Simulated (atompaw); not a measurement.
## How hard is this Np (Z = 93) PAW (atompaw) potential?

| Quantity | Value |
| --- | --- |
| Element | Np |
| Generator | atompaw 4.2.0.5 |
| Type | PAW |
| Functional | LDA (PW92) |
| Relativity | scalar-relativistic |
| Frozen core | [Rn] |
| Valence charge | 7 |
| Reference configuration | 5f4 6d1 7s1 7p0 (charge +1) |
| Partial waves | 7s (bound): rc 3.00 bohr; 7s channel at 0.3 Ry: rc 3.00 bohr; 7p (bound, empty): rc 3.00 bohr; 7p channel at 0.05 Ry: rc 3.00 bohr; 6d (bound): rc 3.00 bohr; 6d channel at 0.9 Ry: rc 3.00 bohr; 5f (bound): rc 3.00 bohr; 5f channel at -0.4 Ry: rc 3.00 bohr |
| Local potential | bessel scheme, radius 2.05 bohr |
| Core correction | smooth core density matched at 1.85 bohr |
| Augmentation charge | sinc compensation charge, radius 2.60 bohr; PAW radius 3.00 bohr; waves and projectors: custom polynom2 7 10 vanderbiltortho |

The pseudo-atom Hamiltonian at the reference potential is diagonalised in spherical Bessel functions j_l(qr) that vanish at 20 bohr, with q² up to the cutoff. All-electron valence levels (Ry): 7s -0.7148, 7p -0.4062, 6d -0.5973, 5f -0.7813.

Question: How do the lowest levels (Ry) of each channel move with the cutoff, and are there ghosts?

Answer:

```tsv
cutoff (Ry)	s #1	s #2	s #3	p #1	p #2	p #3	d #1	f #1	f #2	Σ f·Δε (mRy)
8	-1.7355	-0.7144	-0.2090	-2.1352	-0.4042	-0.1265	-0.5835	-0.7657	-0.0777	76.4
12	-1.8894	-0.7146	-0.2091	-2.1371	-0.4057	-0.1269	-0.5949	-0.7728	-0.0777	36.7
18	-1.8994	-0.7148	-0.2092	-2.1394	-0.4060	-0.1270	-0.5959	-0.7794	-0.0777	8.7
30	-1.8995	-0.7148	-0.2092	-2.1397	-0.4061	-0.1270	-0.5969	-0.7808	-0.0777	2.2
40	-1.8995	-0.7148	-0.2092	-2.1397	-0.4061	-0.1270	-0.5971	-0.7811	-0.0777	0.9
50	-1.8995	-0.7148	-0.2092	-2.1398	-0.4062	-0.1270	-0.5972	-0.7812	-0.0777	0.5
400	-1.8995	-0.7148	-0.2092	-2.1398	-0.4062	-0.1270	-0.5973	-0.7813	-0.0777	0.0
```

Result: ghost states, extra bound levels that the all-electron valence spectrum of the same l lacks: p at -29.1 eV, s at -25.8 eV (a true bound ghost makes a file unfit for plane-wave use); 10 mRy is reached at 18 Ry and 1 mRy at 40 Ry.

Cost: the atompaw run behind this took 23 s of wall time on one thread (processor not recorded).
